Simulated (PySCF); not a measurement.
A side-by-side comparison of computed properties.

First species: C8H11OP.
Bonds: C1–C2, C2–C3, C3–C4 (aromatic), C4–O5 (aromatic), O5–C6 (aromatic), C6–C7, C7–C8, C8–C9, C6–P10 (aromatic), C3–P10 (aromatic), C7–C9. Hydrogens: H11, H12, H13 on C1; H14, H15 on C2; H16 on C4; H17 on C7; H18, H19 on C8; H20, H21 on C9.

Second species: C5H10O2Si2.
Structure used (GFN2-xTB), in Å, numbered top down from 1:
```xyz
19
C5H10O2Si2 angstrom
C      0.197    2.242    1.082
C      0.619    1.235    0.580
C      1.039    0.009   -0.013
Si    -0.186   -0.746   -1.254
O     -1.673   -0.726   -0.645
Si    -2.908   -0.274    0.326
O     -2.390    0.673    1.524
C      2.521   -0.145   -0.263
C      1.886   -0.898    0.852
H     -0.106    3.152    1.509
H      0.156   -2.150   -1.470
H     -0.191    0.065   -2.472
H     -3.825    0.434   -0.562
H     -3.410   -1.495    0.936
H     -1.570    1.177    1.446
H      2.825   -0.686   -1.146
H      3.164    0.689   -0.018
H      1.753   -1.965    0.746
H      2.090   -0.582    1.865
```

Levels: PBE0/pcSseg-1 for dipole moment, HOMO energy, LUMO energy and HOMO–LUMO gap; GFN2-xTB for rotational constant A and rotational constant C. Geometries: GFN2-xTB. Each species is one conformer at its optimised geometry, gas phase, non-relativistic unless stated; the electronic structure was computed with PySCF and density fitting.

Dipoles, sizes and rotational constants follow the conformer. The torsions of the flexible species, by atom-mapped SMILES:
- `[CH3:1][CH2:2][c:3]1[cH:4][o:5][c:6]([CH:7]2[CH2:8][CH2:9]2)[p:10]1`: C1–C2–C3–C4 87°, O5–C6–C7–C8 -151°
- `[CH:1]#[C:2][C:3]1([SiH2:4][O:5][SiH2:6][OH:7])[CH2:8][CH2:9]1`: C2–C3–Si4–O5 -46°, C3–Si4–O5–Si6 20°, Si4–O5–Si6–O7 -10°, H–O7–Si6–O5 23°

Question: Which has the higher dipole moment?

Answer: The second: 2.56 D against 0.89 D, a difference of 1.67 D.

Question: Which of the two has the higher HOMO–LUMO gap, and by how much?

Answer: The second: 7.88 eV against 5.53 eV, a difference of 2.35 eV.

Question: Which has the higher LUMO energy?

Answer: The second: 0.09 eV against -0.62 eV, a difference of 0.71 eV.

Question: Which has the higher rotational constant C?

Answer: The second: 0.669 GHz against 0.589 GHz, a difference of 0.080 GHz.

Question: Which has the higher rotational constant A?

Answer: The first: 3.007 GHz against 1.816 GHz, a difference of 1.191 GHz.

Question: Which of the two has the higher HOMO energy, and by how much?

Answer: The first: -6.15 eV against -7.79 eV, a difference of 1.64 eV.

On the first: The dipole equals about 3.0 × 10⁻³⁰ C·m (1 D = 3.33564 × 10⁻³⁰ C·m).

On the second: The dipole equals about 8.5 × 10⁻³⁰ C·m (1 D = 3.33564 × 10⁻³⁰ C·m).

Cost: of two timed runs behind this (PBE0/pcSseg-1 NMR shielding; inputs of 19 to 21 atoms), the shorter needed 37 s of wall time and the longer 74 s, on one thread of Arm Neoverse N1 or Arm Neoverse V2. The hosts were shared with other jobs, which can slow a run.
